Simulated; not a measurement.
Total energies of TcO3(CH3) (CH3O3Tc) from the program at PBE-D4/def2-TZVP, gas phase (1 Eh = 27.2114 eV = 2625.5 kJ/mol). The reference geometry is relaxed at B3LYP-D4/def2-SVP.

```xyz
8

Tc   -0.267    0.039   -0.963
O    -0.807    1.607   -1.215
O     1.124   -0.327   -1.827
O    -1.475   -1.112   -1.139
C     0.287   -0.042    1.037
H     1.070    0.712    1.209
H     0.668   -1.051    1.249
H    -0.600    0.175    1.650
```

```csv
state,geometry,energy (Eh)
charge 0 singlet,reference,-346.38488
charge 1 doublet,reference,-345.96531
charge 1 doublet,relaxed at B3LYP-D4/def2-SVP,-345.96746
free Tc atom (sextet),–,-80.71926
free O atom (triplet),–,-75.00967
free C atom (triplet),–,-37.79597
free H atom (doublet),–,-0.49962
```

In the def2 sets Tc takes a core potential; there is no spin–orbit coupling.

(1) Work out the vertical ionisation energy to the doublet.

(2) How much does the charge 1 doublet relax, and what is the adiabatic ionisation energy?

(3) What is the binding energy per atom against free atoms?

(1) E(charge 1 doublet) − E(charge 0 singlet) = -345.96531 − (-346.38488) = 0.41957 Eh = 11.42 eV. For comparison, −ε of the highest occupied level is 8.07 eV at this level, 3.35 eV less.

(2) Relaxation: -345.96531 − (-345.96746) = 0.00215 Eh = 0.06 eV. Adiabatic ionisation energy: 0.41742 Eh = 11.36 eV, without zero-point energy. 

(3) Atoms: 1 × (-80.71926) + 3 × (-75.00967) + 1 × (-37.79597) + 3 × (-0.49962) = -345.04310 Eh. Binding: -345.04310 − (-346.38488) = 1.34178 Eh = 36.51 eV, or 4.56 eV for each of 8 atoms (no zero-point energy, no counterpoise term).

At PBE-D4/def2-TZVP the gap within one spin of the charge 1 doublet nearly closes, so an electron or hole may be smeared out by delocalisation error.

Timing: 3 timed runs behind this (PBE-D4/def2-TZVP single point; inputs of 8 atoms) took 1.4 to 7 s of wall time each, on 4 threads of Arm Neoverse V2. Launch command: `dft run in.yaml --threads 4 --pin off --events-out ev --progress --plain --max-ram 3916MiB`. The hosts were shared with other jobs. The program was a development build.
